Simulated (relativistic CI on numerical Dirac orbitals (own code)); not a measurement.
## Slater and spin-orbit integrals, Bk²³⁺

Calculated at this level of theory: Dirac-Coulomb-Breit CI, KLI orbitals optimised for each configuration, model QED, unscaled Slater integrals (own radial code, finite nucleus).

Slater integrals F^k, G^k are unscaled and averaged over j, outside the closed core [Kr] 4d10 4f14; ζ comes from projecting the Hamiltonian with its Breit term on Σ l·s of the shell.

- 5s2 5p6 5d6: F^2(5d,5d) = 147550, F^4(5d,5d) = 101970, ζ(5d) = 46771 cm⁻¹; <r>(5d) = 0.7096, <r^2>(5d) = 0.5657 (bohr units).
- 5s2 5p6 5d5 5f: F^2(5d,5d) = 147630, F^4(5d,5d) = 102020, ζ(5d) = 46985, F^2(5d,5f) = 136080, F^4(5d,5f) = 92695, G^1(5d,5f) = 168600, G^3(5d,5f) = 107890, G^5(5d,5f) = 78700, ζ(5f) = 6987.1 cm⁻¹; <r>(5d) = 0.709, <r^2>(5d) = 0.5648, <r>(5f) = 0.7909, <r^2>(5f) = 0.7086 (bohr units).
- 5s2 5p5 5d7: ζ(5p) = 469180, F^2(5d,5d) = 147650, F^4(5d,5d) = 102030, F^2(5p,5d) = 152970, G^1(5p,5d) = 189310, G^3(5p,5d) = 120910, ζ(5d) = 47007 cm⁻¹; <r>(5p) = 0.6402, <r^2>(5p) = 0.459, <r>(5d) = 0.709, <r^2>(5d) = 0.5647 (bohr units).

(1) Give the Racah parameters of the d shell in 5s2 5p6 5d6.

Averages of the first 10 configurations, taken without configuration mixing, which lowers the lowest level and can move excited configurations by several eV; other configurations of the list can lie among them:

```tsv
Configuration	Parity	States	Average energy above the lowest level (eV)
5s2 5p6 5d6	even	210	26.4
5s2 5p6 5d5 5f	odd	3528	174.8
5s2 5p5 5d7	odd	720	186.1
5s2 5p4 5d8	even	675	347.9
5s2 5p6 5d5 6s	even	504	169.1
5s2 5p6 5d5 5g	even	4536	306.6
5s 5p6 5d7	even	240	325.4
5s2 5p6 5d5 6p	odd	1512	224.3
5s2 5p6 5d4 6s2	even	210	315.4
5s2 5p6 5d4 5f 6s	odd	5880	318.9
```

## Answers

(1) B = F²/49 − 5F⁴/441 = 1855 cm⁻¹ and C = 35F⁴/441 = 8093 cm⁻¹.

Time and hardware: the run behind this took 3.9 s of wall time on one thread (processor not recorded).
